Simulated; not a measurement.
Cost and result up the ladder for cis-Ni(H2O)2(acac)2 (C₁₀H₁₈NiO₆) (35 atoms). The state is a triplet with charge 0. Geometry: PBE-D4/def2-SVP.

```tsv
atom	x (Å)	y (Å)	z (Å)
Ni1	-0.116	0.659	-0.858
O2	1.103	0.828	-2.759
H3	0.589	0.008	-2.972
H4	1.895	0.475	-2.306
O5	-1.192	2.308	-1.813
H6	-0.541	2.360	-2.545
H7	-0.783	2.893	-1.132
O8	1.393	-0.496	-0.226
C9	2.065	-0.216	0.827
C10	2.921	-1.347	1.362
C11	2.074	1.029	1.504
C12	1.387	2.197	1.094
C13	1.546	3.473	1.893
O14	0.627	2.277	0.067
H15	3.548	-1.050	2.223
H16	2.261	-2.187	1.664
H17	3.570	-1.735	0.550
H18	2.698	1.106	2.404
H19	2.269	3.377	2.724
H20	0.558	3.767	2.305
H21	1.867	4.295	1.220
O22	-0.793	-0.792	-2.045
C23	-1.547	-1.742	-1.624
C24	-1.799	-2.858	-2.615
C25	-2.141	-1.800	-0.345
C26	-2.024	-0.823	0.682
C27	-2.801	-1.027	1.969
O28	-1.330	0.245	0.635
H29	-2.451	-3.655	-2.211
H30	-2.262	-2.440	-3.532
H31	-0.830	-3.303	-2.923
H32	-2.773	-2.672	-0.130
H33	-3.286	-2.019	2.030
H34	-3.581	-0.242	2.053
H35	-2.119	-0.890	2.833
```

The program on 2 threads of AMD EPYC 7R13 on a shared host and a share (18 GiB) of an NVIDIA H100 80GB HBM3. Times are rough, and most runs start from the orbitals of an earlier one. CAM-B3LYP-D4/def2-TZVP serves as the yardstick here, not as an exact answer. Differences are given only for rows in sets of like size (and for xTB, whose basis is part of the method), since another set adds its own error. Binding counts from free atoms at the same level (Ni triplet, O triplet, H doublet, C triplet; other spins of the atoms weren't run), without zero-point energy or a counterpoise term.

Correlated methods freeze 21 core orbitals; core or outer-core shells of Ni are correlated, in sets that lack core-valence functions. The rows differ in basis, and correlated rows in double-zeta sets carry the largest basis error. Single mean-field runs in def2-TZVP are fitted with def2-universal-jkfit.

Correlated methods converge slowly with the basis, most of all in double-zeta sets.

```csv
level,functions,wall time
MP2/def2-SVP,345,5.5 s
PBE-D4/def2-SVP,345,9 s
PBE0-D4/def2-SVP,345,11 s
PBE0-D4/def2-TZVP,649,11 s
r2SCAN-D4/def2-TZVP (with forces),649,16 s
r2SCAN0-D4/def2-TZVP,649,17 s
r2SCANh-D4/def2-TZVP,649,17 s
CAM-B3LYP-D4/def2-TZVP,649,20 s
```

(1) Estimate what each level gives for the binding energy per atom (eV).

## Answers

(1) 
```csv
level,binding energy per atom (eV),difference from CAM-B3LYP-D4/def2-TZVP (eV)
MP2/def2-SVP,4.31,–
PBE-D4/def2-SVP,4.62,–
PBE0-D4/def2-SVP,4.50,–
PBE0-D4/def2-TZVP,4.41,0.01
r2SCAN-D4/def2-TZVP (with forces),4.43,0.02
r2SCAN0-D4/def2-TZVP,4.34,-0.07
r2SCANh-D4/def2-TZVP,4.39,-0.01
CAM-B3LYP-D4/def2-TZVP,4.40,0.00
```
